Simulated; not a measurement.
Results of a calculation; reference values are marked as such.
Species: At V. Configuration: [Hg] 6p1.

Code: a radial shooting solver on a logarithmic mesh with Libxc functionals. Model: scalar-relativistic Kohn-Sham, PBE, spin-polarised, spherical densities, point nucleus; open shells are filled with parallel spins first (spin-orbit coupling, left out, can overturn this in heavy ions).

Energy parts (eV):
part                       energy
total                  -622174.29
kinetic                 711329.41
electron-nucleus      -1556096.61
Hartree                 233745.13
exchange-correlation    -11152.23

Orbitals (lengths in bohr, moments of r in powers of bohr; <r^-3> diverges for s and p1/2):
orbital  occ.  eigenvalue (eV)      <r^2>  <r^-3>       <r^4>
1s up       1        -95987.81  0.0003248       -   2.946e-07
1s down     1        -95987.78  0.0003248       -   2.946e-07
2s up       1        -17436.20   0.004905       -  0.00004188
2s down     1        -17436.19   0.004905       -  0.00004188
2p up       3        -14830.18   0.004236   34190  0.00003569
2p down     3        -14830.16   0.004236   34190  0.00003569
3s up       1        -4286.384    0.03148       -    0.001493
3s down     1        -4286.368    0.03148       -    0.001493
3p up       3        -3547.327    0.03294    8043    0.001698
3p down     3        -3547.309    0.03294    8043    0.001698
3d up       5        -2829.547    0.02731   952.5    0.001304
3d down     5        -2829.531    0.02731   952.5    0.001304
4s up       1        -1042.049     0.1488       -     0.03179
4s down     1        -1042.022     0.1488       -     0.03178
4p up       3        -800.0986     0.1713    2020     0.04307
4p down     3        -800.0697     0.1713    2020     0.04307
4d up       5        -531.1562     0.1903   213.7     0.05652
4d down     5        -531.1236     0.1903   213.7     0.05651
4f up       7        -236.9455     0.2070   45.01     0.08073
4f down     7        -236.9090     0.2069   45.01     0.08070
5s up       1        -228.7242     0.6948       -      0.6864
5s down     1        -228.6433     0.6947       -      0.6858
5p up       3        -158.9443     0.8984   410.3       1.177
5p down     3        -158.8558     0.8973   410.5       1.172
5d up       5         -81.4204      1.408   31.41       3.123
5d down     5         -81.2074      1.397   31.60       3.065
6s up       1         -58.3043      3.656       -       18.94
6s down     1         -57.3985      3.637       -       18.80
6p up       1         -42.5258      5.259   64.05       39.46
6p down     0         -41.5090      5.269   64.30       39.68
6d up       0         -25.8569      9.781   4.288       137.1
6d down     0         -24.9462      9.846   4.176       139.3
7s up       0         -24.8101      14.66       -       290.4
5f up       0         -22.8513      6.347   1.335       71.58
5f down     0         -21.9954      6.299   1.386       71.32

The highest occupied level is 6p up at -42.526 eV. The density falls to 0.001 e/bohr^3 at r = 3.48 bohr.

Cost: the calculation behind this took 0.48 s on one thread (processor not recorded).
